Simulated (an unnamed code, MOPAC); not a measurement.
C38H44 rod of 8 cages, neutral singlet in the gas phase. 

Cartesian coordinates (Å):
```xyz
82

C     -4.9184    -3.1527    -0.4496
C     -4.0325    -4.0421    -1.3408
C     -3.1410    -4.9257    -0.4495
C     -2.2568    -4.0368     0.4386
C     -3.1269    -3.1336     1.3439
C     -2.2398    -2.2441     2.2234
C     -1.3427    -1.3452     1.3590
C     -0.4445    -0.4449     2.2175
C      0.4517     0.4529     1.3535
C      1.3495     1.3526     2.2134
C      2.2471     2.2511     1.3521
C      3.1449     3.1501     2.2199
C      4.0363     4.0422     1.3391
C      3.1457     4.9266     0.4475
C      2.2613     4.0389    -0.4418
C      3.1311     3.1354    -1.3472
C      2.2436     2.2469    -2.2276
C      1.3457     1.3479    -1.3640
C      0.4471     0.4477    -2.2228
C     -0.4493    -0.4503    -1.3589
C     -1.3474    -1.3506    -2.2183
C     -2.2446    -2.2494    -1.3563
C     -3.1426    -3.1495    -2.2229
C     -3.1280    -1.3653    -0.4311
C     -4.0319    -2.2657     0.4382
C     -2.2274    -0.4663     0.4341
C     -1.3309     0.4320    -0.4349
C     -0.4321     1.3327     0.4291
C      0.4649     2.2310    -0.4394
C      1.3619     3.1331     0.4265
C     -1.3587    -3.1308    -0.4308
C     -0.4619    -2.2282     0.4344
C      0.4346    -1.3300    -0.4345
C      1.3333    -0.4295     0.4295
C      2.2300     0.4687    -0.4390
C      3.1305     1.3669     0.4269
C      4.0355     2.2670    -0.4413
C      4.9220     3.1524     0.4481
H     -5.5799    -2.5190    -1.0791
H     -5.5803    -3.7831     0.1827
H     -4.6721    -4.6833    -1.9842
H     -2.5050    -5.5851    -1.0790
H     -3.7697    -5.5896     0.1824
H     -1.6078    -4.6726     1.0809
H     -3.7686    -3.7763     1.9864
H     -2.8694    -1.6101     2.8859
H     -1.6044    -2.8719     2.8864
H     -1.0759     0.1873     2.8814
H      0.1889    -1.0750     2.8816
H      0.7176     1.9845     2.8772
H      1.9819     0.7219     2.8780
H      2.5078     3.7761     2.8830
H      3.7715     2.5139     2.8833
H      4.6758     4.6828     1.9831
H      2.5098     5.5862     1.0767
H      3.7754     5.5902    -0.1838
H      1.6135     4.6758    -1.0841
H      3.7731     3.7781    -1.9895
H      2.8730     1.6131    -2.8906
H      1.6090     2.8759    -2.8902
H      1.0785    -0.1845    -2.8869
H     -0.1861     1.0779    -2.8869
H     -0.7156    -1.9824    -2.8823
H     -1.9805    -0.7203    -2.8826
H     -2.5059    -3.7754    -2.8864
H     -3.7707    -2.5141    -2.8857
H     -3.7683    -0.7196    -1.0752
H     -4.6696    -1.6183     1.0803
H     -2.8701     0.1784     1.0767
H     -1.9760     1.0739    -1.0777
H     -1.0755     1.9765     1.0717
H     -0.1806     2.8727    -1.0821
H      0.7146     3.7720     1.0704
H     -0.7115    -3.7697    -1.0749
H      0.1841    -2.8695     1.0771
H      1.0780    -1.9739    -1.0771
H      1.9782    -1.0715     1.0724
H      2.8730    -0.1759    -1.0816
H      3.7700     0.7206     1.0713
H      4.6735     1.6195    -1.0831
H      5.5816     2.5170     1.0778
H      5.5857     3.7824    -0.1829
```
Charge 0, multiplicity 1.

All levels are single points at this geometry (PBE-D3(BJ)/def2-SVP); Pople sets use spherical d functions. Orbital energies aren't observables, and empty levels follow the basis.

| level | HOMO (eV) | LUMO (eV) | gap (eV) | dipole (D) | vertical IE, Delta-SCF (eV) |
|---|---|---|---|---|---|
| PBE-D3(BJ)/def2-SVP in the unnamed code | -5.45 | 0.51 | 5.97 | 0.00 | 7.06 |
| PBE0-D3(BJ)/def2-SVP in the unnamed code | -6.63 | 1.37 | 8.00 | 0.00 | 7.72 |
| AM1 in MOPAC | -9.61 | 3.15 | 12.76 | 0.00 | – |
| PM3 in MOPAC | -10.20 | 3.06 | 13.26 | 0.00 | – |
| PM6 in MOPAC | -9.28 | 3.51 | 12.79 | 0.00 | – |
| PM7 in MOPAC | -9.22 | 3.49 | 12.71 | 0.00 | – |

The unnamed code is a quantum-chemistry and plane-wave program.
